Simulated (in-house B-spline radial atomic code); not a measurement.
Checks on a self-consistent run for At⁷⁺, [Xe] 4f14 5d9 8s1. Computed with a B-spline radial code for spherical atoms: Dirac-Hartree-Fock, average of configuration, Fermi nucleus of rms radius 5.53912 fm.

```csv
orbital,q,ε (Eh),<1/r>,<r²>,small-component weight
1s1/2,2,-3545.88245,107.136,0.00032527,0.10609
2s1/2,2,-651.64139,26.6755,0.00485148,0.024652
2p1/2,2,-625.69249,26.5831,0.00340411,0.024716
2p3/2,4,-530.00653,20.7915,0.00457664,0.021519
3s1/2,2,-164.60006,9.77943,0.0313272,0.0083687
3p1/2,2,-152.91527,9.6757,0.0284404,0.008302
3p3/2,4,-131.08557,8.16226,0.0346564,0.0073824
3d3/2,4,-112.27562,8.04377,0.0263793,0.0072379
3d5/2,6,-107.72504,7.71491,0.0280576,0.0069939
4s1/2,2,-43.13976,4.15103,0.148664,0.0029035
4p1/2,2,-37.98039,4.04009,0.150241,0.0028066
4p3/2,4,-32.45543,3.53935,0.178769,0.0024815
4d3/2,4,-24.08557,3.34174,0.183659,0.002268
4d5/2,6,-23.04508,3.22739,0.19345,0.0021786
5s1/2,2,-11.45289,1.74474,0.702192,0.00080315
5p1/2,2,-9.51432,1.63788,0.780719,0.0007274
5p3/2,4,-8.36313,1.46598,0.924274,0.00063036
4f5/2,6,-12.07870,2.9114,0.201664,0.0018182
4f7/2,8,-11.83305,2.86821,0.20712,0.0017817
5d3/2,3.6,-5.47052,1.25288,1.23244,0.00048167
5d5/2,5.4,-5.30724,1.21263,1.30051,0.00045738
8s1/2,1,-1.26629,0.280527,25.4599,5.1598e-05
```

Electron-electron repulsion V_ee = 8055.1865 hartree.

Task: What total energy follows from the eigenvalues?

Result: The eigenvalues count the repulsion twice, so E = Σqε - V_ee = -14840.102 - 8055.186 = -22895.288 hartree; the run printed -22895.288.

Task: Does the Dirac virial theorem hold?

Result: For a point nucleus E = -2c²Σq·w, with w the small-component weight. Here Σq·w = 0.60927 and c = 137.0360, so the ratio E/(-2c²Σq·w) is 1.000546; the finite nucleus accounts for the departure from 1.

Task: What diamagnetic shielding (Lamb formula) and susceptibility (Langevin formula) do the radii give?

Result: σ = (α²/3)Σq<1/r> = 681.632/(3·137.036²) = 12099 ppm, and χ = -0.79199×10⁻⁶·Σq<r²> = -39.78×10⁻⁶ cm³/mol with Σq<r²> = 50.225 bohr². Both are non-relativistic formulas without the paramagnetism of open shells; for so heavy an element the full relativistic shielding is larger by tens of per cent and can be twice as large.

The calculation behind this took 1 s of wall time on one thread (processor not recorded).
